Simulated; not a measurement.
Species: Po II. Configuration: [Hg] 6p2.5 6d0.5 (fractional occupations, a model configuration). All-electron calculation, scalar-relativistic Kohn-Sham, LDA (Slater exchange, Perdew-Wang correlation), spin-polarised, spherical densities, finite nucleus; open shells are filled with parallel spins first (spin-orbit coupling, left out, can overturn this in heavy ions); Fermi nuclear charge, rms radius 5.5628 fm. Program: a radial shooting solver on a logarithmic mesh with Libxc functionals.

X-ray form factor f0, the Fourier transform of the density (f0(0) = 83):

| sin(theta)/lambda (1/angstrom) | f0 (electrons) |
|---|---|
| 0.05 | 81.794 |
| 0.1 | 78.799 |
| 0.15 | 74.978 |
| 0.2 | 70.924 |
| 0.25 | 66.940 |
| 0.3 | 63.148 |
| 0.4 | 56.262 |
| 0.5 | 50.327 |
| 0.6 | 45.294 |
| 0.8 | 37.376 |
| 1 | 31.286 |
| 1.25 | 25.265 |
| 1.5 | 20.786 |
| 2 | 15.634 |

Time and hardware: the run behind this took 0.29 s of wall time on one thread (processor not recorded).
